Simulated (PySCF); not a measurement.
# SMILES [Cl][Hf+]12345([Cl])([Cl])<-[bH-]6[cH]->1[cH]->2[cH]->3[cH]->4[cH]->56, C5H6BCl3Hf: shieldings with and without spin–orbit coupling

Geometry:
| atom | x (Å) | y (Å) | z (Å) |
| --- | --- | --- | --- |
| Hf1 | 0.107 | -0.029 | -1.419 |
| B2 | 0.003 | -1.515 | 0.847 |
| C3 | 1.246 | -0.638 | 0.839 |
| C4 | 1.144 | 0.763 | 0.812 |
| C5 | -0.100 | 1.411 | 0.688 |
| C6 | -1.302 | 0.665 | 0.636 |
| C7 | -1.297 | -0.733 | 0.663 |
| H8 | 0.044 | -2.719 | 0.855 |
| H9 | 2.260 | -1.049 | 0.852 |
| H10 | 2.045 | 1.384 | 0.814 |
| H11 | -0.142 | 2.499 | 0.618 |
| H12 | -2.236 | 1.220 | 0.503 |
| H13 | -2.264 | -1.231 | 0.541 |
| Cl14 | 2.298 | -0.010 | -2.261 |
| Cl15 | -0.926 | 1.808 | -2.467 |
| Cl16 | -0.913 | -1.863 | -2.453 |

[PySCF integrals, density fitting: GIAO shieldings; PBE0/pcSseg-1 (x2c-TZVPall-2c with s functions decontracted on Hf, pcSseg-1 with s functions decontracted on Cl), isolated molecule, finite nuclei, PBE0-D3(BJ)/def2-SVP geometry]

Equivalent atoms are averaged.

Isotropic shieldings, SFX2C-1e:
| atoms | σ (ppm) |
| --- | --- |
| Hf1 | 4389 |
| Cl14/Cl15/Cl16 | 497.6 |
| C3/C7 | 40.6 |
| C4/C6 | 39.7 |
| C5 | 61.8 |
| B2 | 66.5 |
| H8 | 25.36 |
| H9/H13 | 23.71 |
| H10/H12 | 23.52 |
| H11 | 24.16 |

Question: What does spin–orbit coupling add to each value?

Answer: 
```csv
atoms,place against the nearest atom past Zn,spin change,"σ, full (ppm)"
Hf1,itself,+3163,7552
Cl14/Cl15/Cl16,bonded,+35.3,532.9
C3/C7,bonded,+0.4,41.1
C4/C6,bonded,-0.2,39.5
C5,bonded,+0.5,62.3
B2,bonded,+0.1,66.7
H8,2 bonds away,+0.01,25.37
H9/H13,2 bonds away,+0.01,23.71
H10/H12,2 bonds away,0.00,23.52
H11,2 bonds away,-0.04,24.11
```

Spin change: spin–orbit X2C less spin-free X2C; at a heavy nucleus it also holds the spin-dependent field terms, which shield all compounds of the element alike (a few ppm at F already). Among H and C the largest spin change is at C5 (bonded): shielded by 0.5 ppm, so its chemical shift falls against a spin-free estimate.

Question: How much does spin–orbit coupling lower the total energy, and what happens to the HOMO–LUMO gap?

Answer: With screened-nuclear spin–orbit coupling the energy falls by 267.2 eV, nearly all of it in the cores of the heavy atoms; the gap goes from 5.21 to 5.18 eV.

Cost: of two timed runs behind this (inputs of 16 atoms), the shorter took 11 min of wall time and the longer 41 min, on one thread of Arm Neoverse N1. The hosts were shared with other jobs.
